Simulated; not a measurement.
Reactions of CH4BFOS, SMILES `OCB(F)S`.

Calculated with an electronic-structure code (gas phase, PBE0-D4/def2-TZVP geometries, no zero-point term in ΔE). CCSD(T)/CBS is the MP2 limit (def2-TZVPP, def2-QZVPP) plus CCSD(T) − MP2 in def2-TZVPP, frozen cores. This one scheme is used for every species. DFT in def2-TZVPP. For Ge outer-core shells are correlated without core-valence functions, which leaves a few kJ/mol of doubt a bond. Scalar relativity is left out up to krypton. Each species was taken in one conformer, which may not be the lowest.

| reaction | PBE0-D4 (kJ/mol) | B2PLYP (kJ/mol) | CCSD(T)/CBS(def2) (kJ/mol) |
| --- | --- | --- | --- |
| `OCB(F)S` + H₂ → `FBS` + CH₃OH | -19 | -28 | -22 |
| `OCB(F)S` + `[SiH3]Cl` → `OCB(F)[SiH2]Cl` + H₂S | 95 | 102 | 98 |
| `OCB(F)S` + GeH₄ → `FB(S)[CH2][GeH3]` + H₂O | -103 | -101 | -113 |
| `OCB(F)S` + H₂ → `OCBF` + H₂S | 57 | 49 | 53 |
| `OCB(F)S` + CH₃NH₂ → `CNB(F)S` + CH₃OH | -117 | -121 | -119 |
| `OCB(F)S` + `O[SiH3]` → `OCB(F)O[SiH3]` + H₂S | -74 | -81 | -81 |
| `OCB(F)S` + H–F → `FB(F)S` + CH₃OH | -137 | -149 | -137 |
| `OCB(F)S` + HCl → `FB(S)Cl` + CH₃OH | -82 | -86 | -81 |
| `OCB(F)S` + NH₃ → `NB(F)S` + CH₃OH | -108 | -113 | -108 |
| `OCB(F)S` + `N[SiH2]S` → `OCN[SiH2]S` + `FBS` | 30 | 30 | 30 |

Largest T1 diagnostic: 0.014, for `FBS`.

Wall times of runs on species here (2 to 12 atoms): PBE0-D4/def2-TZVPP single point (23 runs), 0.05 to 7 s each; MP2/def2-QZVPP single point (10 runs), 4.3 to 53 s each. They ran on 2 to 4 threads of various AMD EPYC, Arm Neoverse and Intel Xeon processors (where recorded). Some hosts were shared, so the times are rough. The program was a development build.
